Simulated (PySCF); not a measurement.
Saddle point of CH4BCl2F, singlet (BCl₂F ([F][B]([Cl])[Cl]) + CH₄ → CH₃BCl₂ ([CH3][B]([Cl])[Cl]) + HF; bonds formed: B1–C6, F2–H5; bonds broken: B1–F2, H5–C6), PBE0-D4/def2-TZVP structure:

```
9
angstrom
B 0.0607 0.6496 -0.5206
F 1.4062 -0.0270 -1.0628
Cl -1.1323 0.6640 -1.8408
Cl 0.4809 2.1944 0.2559
H 0.8353 -0.5746 -0.2249
C -0.2662 -0.5864 0.6338
H -1.1799 -0.0892 0.9656
H 0.3726 -0.6590 1.5180
H -0.5774 -1.5717 0.2759
```

Energies are electronic, without zero-point energy. Barriers and step energies count from the start structure reached by relaxing down the imaginary mode; all methods use the PBE0-D4 structures, on which another method's saddle can fall below an end. PySCF 2.14 with density fitting (its default auxiliary sets; JK sets also for MP2 and CCSD(T)); basis: def2-TZVPP, with def2-QZVPP for the basis limit; cores frozen in the correlated methods. B3LYP uses VWN-RPA correlation. Extrapolation: Hartree–Fock as exp(−7.88 √X), correlation as X^−2.97.

```json
{"method": "SPW92", "barrier (kcal/mol)": "40.55", "step energy (kcal/mol)": "28.76"}
{"method": "PBE-D4", "barrier (kcal/mol)": "51.46", "step energy (kcal/mol)": "29.03"}
{"method": "r2SCAN-D4", "barrier (kcal/mol)": "55.53", "step energy (kcal/mol)": "30.89"}
{"method": "PBE0-D4", "barrier (kcal/mol)": "?", "step energy (kcal/mol)": "28.88"}
{"method": "B3LYP-D4", "barrier (kcal/mol)": "61.46", "step energy (kcal/mol)": "30.99"}
{"method": "BHLYP-D4", "barrier (kcal/mol)": "66.21", "step energy (kcal/mol)": "31.35"}
{"method": "wB97M-V", "barrier (kcal/mol)": "57.83", "step energy (kcal/mol)": "29.93"}
{"method": "HF", "barrier (kcal/mol)": "?", "step energy (kcal/mol)": "33.54"}
{"method": "MP2", "barrier (kcal/mol)": "?", "step energy (kcal/mol)": "28.77"}
{"method": "CCSD", "barrier (kcal/mol)": "63.84", "step energy (kcal/mol)": "29.91"}
{"method": "CCSD(T)", "barrier (kcal/mol)": "60.67", "step energy (kcal/mol)": "29.60"}
```

(1) Fill in the withheld barriers. (An estimate is asked for; the value comes from the calculation.)

T1 diagnostic: at most 0.011. The start structure is not quite a true minimum (one mode of 42i cm⁻¹). The end structure is not quite a true minimum (one mode of 89i cm⁻¹).

Answers

(1) By the calculation: PBE0-D4 54.96; MP2 57.53; HF 81.92 kcal/mol. Each is the energy of the saddle less that of the start structure, by the same method.

For comparison, the barrier by CCSD(T) at an estimated basis limit (MP2 extrapolated from triple and quadruple zeta, plus CCSD(T) − MP2 in triple zeta) is 59.30 kcal/mol.

Labels in which every atom is bracketed show which atoms are joined, not bond orders.

For scale, one of the runs: CCSD(T)/def2-TZVPP, 233 basis functions, launched by `OMP_NUM_THREADS=4 python run.py`. Hardware: 4 CPU threads of an Intel Xeon, shared host. Wall time 24 min; peak host memory 4.8 GiB.
